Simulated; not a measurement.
Reactions of C2H9BN2, SMILES `NBCCN`.

Calculated with an electronic-structure code (gas phase, PBE0-D4/def2-TZVP geometries, no zero-point term in ΔE). CCSD(T)/CBS is the MP2 limit (def2-TZVPP, def2-QZVPP) plus CCSD(T) − MP2 in def2-TZVPP, frozen cores. This one scheme is used for every species. DFT in def2-TZVPP. def2 core potentials past Kr. For In, Sb outer-core shells are correlated without core-valence functions, which leaves a few kJ/mol of doubt a bond. One conformer a species, not always the lowest.

```
                                                    reaction  CCSD(T)/CBS(def2) (kcal/mol)
`NBCCN` + `C[O][InH][CH3]` → `BCCN` + `C[O][In]([CH3])[NH2]`                             ?
                           `NBCCN` + `OCF` → `NBOCF` + `CCN`                         -27.4
   `NBCCN` + `F[SiH2][SiH2]Cl` → `NB[SiH2]Cl` + `NCC[SiH2]F`                           0.0
                             `NBCCN` + `SS` → `NCSS` + `CBN`                          -6.2
                 `NBCCN` + `CC(=N)Cl` → `N=C(Cl)BN` + `CCCN`                           0.1
                 `NBCCN` + `O[SiH2]F` → `NBO[SiH2]F` + `CCN`                         -28.7
                   `NBCCN` + `N=C(N)O` → `N=C(O)BN` + `NCCN`                           7.3
             `NBCCN` + `[SH][SbH2]` → `N[BH][SbH2]` + `NCCS`                             ?
                           `NBCCN` + CH₃NH₂ → `CNCCN` + `BN`                          12.7
                              `NBCCN` + HCl → `NBCl` + `CCN`                             ?
```

(1) Fill in the missing values. (An estimate is asked.)

Largest T1 diagnostic: 0.015, for `C[O][InH][CH3]`.

Answers

(1) The program gave: `NBCCN` + `C[O][InH][CH3]` → `BCCN` + `C[O][In]([CH3])[NH2]`: +30.3 kcal/mol; `NBCCN` + `[SH][SbH2]` → `N[BH][SbH2]` + `NCCS`: +18.8 kcal/mol; `NBCCN` + HCl → `NBCl` + `CCN`: -21.9 kcal/mol.

Wall times of runs on species here (2 to 15 atoms): PBE0-D4/def2-TZVPP single point (29 runs), 0.2 to 7 s each on 2 to 4 threads, plus one NVIDIA H100 GPU for one of the runs; PBE0-D4/def2-TZVP vibrational analysis (25 runs), 1.5 s to 3.2 min each on 2 to 4 threads, plus one NVIDIA H100 GPU for one of the runs. They ran on various AMD EPYC, Arm Neoverse and Intel Xeon processors (where recorded). Some hosts and some GPUs were shared with other jobs. The program was a development build.
